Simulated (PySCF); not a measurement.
Vertical excitations of a molecule C4H8O2 from TDDFT-CAM-B3LYP/def2-SVPD (PySCF), as energy in eV (oscillator strength): 6.95 (0.000), 7.34 (0.010), 7.66 (0.001), 7.84 (0.000), 7.90 (0.005), 8.04 (0.000), 8.14 (0.015), 8.17 (0.000), 8.28 (0.009), 8.61 (0.026). Lowest triplet (TDA): 6.82 eV. Geometry optimised at PBE0-D3(BJ)/def2-SVP. The values are those of a single conformer.

### Question
Which molecule gave these data?
A) CO[C@@H]1C[C@H]1O
B) C=COCOC
C) CC1(O)COC1
D) C1COCCO1

### Answer
D, C1COCCO1 (1,4-dioxane), computed here in the twist-boat conformer (D2, no centre of inversion). The real molecule takes the lower-energy, centrosymmetric chair, whose excitation energies and selection rules differ.
